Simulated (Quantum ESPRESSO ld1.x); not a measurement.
Species: Am35+. Configuration: [Kr] 4d10 4f14.

All-electron calculation, scalar-relativistic Kohn-Sham, LDA (Slater exchange, VWN5 correlation), spin-polarised, spherical densities, point nucleus. Program: ld1.x of Quantum ESPRESSO 7.5.

Energy parts (Ry):
part                       energy
total                  -59557.257
kinetic                 71342.564
electron-nucleus      -146840.425
Hartree                 16824.271
exchange-correlation     -883.667

Orbitals (lengths in bohr, moments of r in powers of bohr; <r^-3> diverges for s and p1/2):
| orbital | occ. | eigenvalue (Ry) | <r^-3> | <r^2> |
|---|---|---|---|---|
| 1s | 2 | -9313.10 | - | 0.0002383 |
| 2s | 2 | -1829.54 | - | 0.003544 |
| 2p | 6 | -1516.07 | 54590 | 0.003229 |
| 3s | 2 | -525.724 | - | 0.02265 |
| 3p | 6 | -439.347 | 13470 | 0.02460 |
| 3d | 10 | -368.730 | 1454 | 0.02049 |
| 4s | 2 | -192.756 | - | 0.1019 |
| 4p | 6 | -164.166 | 3719 | 0.1188 |
| 4d | 10 | -137.025 | 374.2 | 0.1263 |
| 4f | 14 | -109.028 | 87.30 | 0.1170 |

The highest occupied level is 4f at -1483.4 eV. Summed over all electrons, <r^2> = 4.242 bohr^2, which gives a Langevin (diamagnetic) susceptibility term of -3.36 x 10^-6 cm^3/mol. For comparison, the ionisation energy in NIST's Atomic Spectra Database is 1410 eV (theoretical). In exact Kohn-Sham theory the highest level is minus the ionisation energy; the functional's error, spin-orbit coupling or QED terms that a run lacks, the filling of open shells and the uncertainty of a tabulated value can all part the two.

Beside tabulated values, note that scalar-relativistic runs lack spin-orbit coupling.

The run behind this took 0.88 s of wall time on one thread (processor not recorded).
